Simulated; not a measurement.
Values are calculated unless marked as measured or tabulated.
Minus the highest occupied eigenvalue as an estimate of the ionisation energy, Rn40+ to Rn59+. The LB94 potential has the -1/r tail that LDA and GGA lack but no energy functional. Level of theory: Dirac Kohn-Sham, LB94 model potential, spin-unpolarised, spherical densities, finite nucleus; open shells fill j = l - 1/2 first; Fermi nuclear charge, rms radius 5.6915 fm (a radial shooting solver on a logarithmic mesh with Libxc functionals).

| species | configuration | HOMO | -e(HOMO) (eV) | <r> (bohr) | IE, NIST (eV) | kind |
|---|---|---|---|---|---|---|
| Rn40+ | [Kr] 4d10 | 4d5/2 | 2028.6 | 0.357 | 2033 | theory |
| Rn41+ | [Kr] 4d9 | 4d5/2 | 2092.9 | 0.354 | 2094 | theory |
| Rn42+ | [Kr] 4d8 | 4d5/2 | 2157.9 | 0.352 | 2158 | theory |
| Rn43+ | [Kr] 4d7 | 4d5/2 | 2223.5 | 0.350 | 2227 | theory |
| Rn44+ | [Kr] 4d6 | 4d5/2 | 2289.7 | 0.347 | 2293 | theory |
| Rn45+ | [Kr] 4d5 | 4d5/2 | 2356.6 | 0.345 | 2357 | theory |
| Rn46+ | [Kr] 4d4 | 4d3/2 | 2466.6 | 0.336 | 2467 | theory |
| Rn47+ | [Kr] 4d3 | 4d3/2 | 2536.0 | 0.334 | 2535 | theory |
| Rn48+ | [Kr] 4d2 | 4d3/2 | 2606.0 | 0.332 | 2606 | theory |
| Rn49+ | [Kr] 4d1 | 4d3/2 | 2676.7 | 0.329 | 2674 | theory |
| Rn50+ | [Kr] | 4p3/2 | 2948.5 | 0.341 | 2944 | theory |
| Rn51+ | [Ar] 3d10 4s2 4p5 | 4p3/2 | 3017.6 | 0.340 | 3010 | theory |
| Rn52+ | [Ar] 3d10 4s2 4p4 | 4p3/2 | 3087.2 | 0.338 | 3082 | theory |
| Rn53+ | [Ar] 3d10 4s2 4p3 | 4p3/2 | 3157.4 | 0.336 | 3149 | theory |
| Rn54+ | [Ar] 3d10 4s2 4p2 | 4p1/2 | 3452.8 | 0.312 | 3433 | theory |
| Rn55+ | [Ar] 3d10 4s2 4p1 | 4p1/2 | 3529.0 | 0.310 | 3510 | theory |
| Rn56+ | [Ar] 3d10 4s2 | 4s1/2 | 3730.0 | 0.314 | 3699 | theory |
| Rn57+ | [Ar] 3d10 4s1 | 4s1/2 | 3806.5 | 0.312 | 3777 | semi-emp. |
| Rn58+ | [Ar] 3d10 | 3d5/2 | 6144.9 | 0.148 | 6169 | theory |
| Rn59+ | [Ar] 3d9 | 3d5/2 | 6301.6 | 0.147 | 6318 | theory |

Reference values: NIST Atomic Spectra Database (exp. = measured, semi-emp. = semi-empirical, theory = theoretical value adopted there). Spin polarisation and multiplet splitting are left out.

Beside tabulated values, note that spin-unpolarised runs miss the spin-polarisation part of the exchange energy of open shells.

Timing: 20 timed runs behind this took 0.12 to 0.18 s of wall time each (median 0.14 s), on one thread (processor not recorded).
